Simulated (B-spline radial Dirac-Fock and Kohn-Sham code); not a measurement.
Binding energies of Es²³⁺

System: Es²³⁺, [Xe] 4f14 5d8; nuclear rms radius 5.8505 fm (A = 252).

Calculated with a radial atomic solver, using Dirac-Fock energy differences between relaxed states, corrected for Breit and QED terms. The model has no electron correlation. Energies are counted from the vacuum level. Subshells whose hole state is unreliable or did not converge are left out.

All terms are in eV, carry their sign (relaxation lowers the binding energy) and add up to the binding energy; ⟨r⟩ is the mean radius of the orbital in the initial state.

```
subshell  −ε (Koopmans)  relaxation    Breit      QED  binding energy  ⟨r⟩ (bohr)
      1s       140028.6     -100.70  -622.38  -333.72        138971.8       0.012
      2s        27565.7      -55.74   -80.60   -58.03         27371.3       0.050
   2p1/2        26645.8      -62.18  -133.52    -6.80         26443.3       0.040
   2p3/2        21091.4      -54.44   -66.87    -8.08         20962.1       0.052
      3s         7623.6      -27.57   -16.63   -13.61          7565.8       0.131
   3p1/2         7203.3      -29.35   -27.78    -2.02          7144.2       0.123
   3p3/2         5886.3      -25.24   -13.07    -2.25          5845.7       0.143
      4s         2470.2       -9.12    -4.16    -3.74          2453.2       0.283
   4p1/2         2275.0       -9.37    -6.98    -0.47          2258.1       0.280
   4p3/2         1912.6       -7.49    -2.89    -0.56          1901.6       0.317
   4f5/2         1135.1       -8.48    -0.37     0.26          1126.5       0.304
   4f7/2         1117.2       -8.19     0.09     0.19          1109.3       0.309
      5s          974.7       -1.57    -1.18    -1.06           970.9       0.567
   5p1/2          889.1       -1.53    -1.88    -0.12           885.6       0.580
   5p3/2          787.9       -1.13    -0.75    -0.15           785.8       0.643
      5d          647.5       -0.96    -0.37     0.05           646.2       0.696
```

For the deepest level, K (1s), the Breit terms make up -0.448 % of the binding energy, QED -0.240 % and orbital relaxation -0.072 %.

Going to the tabulated ground configuration of the next ion removes an electron from O4,5 (5d), computed at 646.2 eV. NIST lists 638 ± 4 eV as the ionisation energy of this species (theoretical), -8.22 eV from the computed value. Where a p, d or f shell is open in either ion the computed value averages over both j values and all terms, while the table refers to the lowest levels; that difference holds spin-orbit splitting (largest in heavy or highly charged ions), term energies where several electrons share open shells, and correlation, and it can reach 10 % or more.
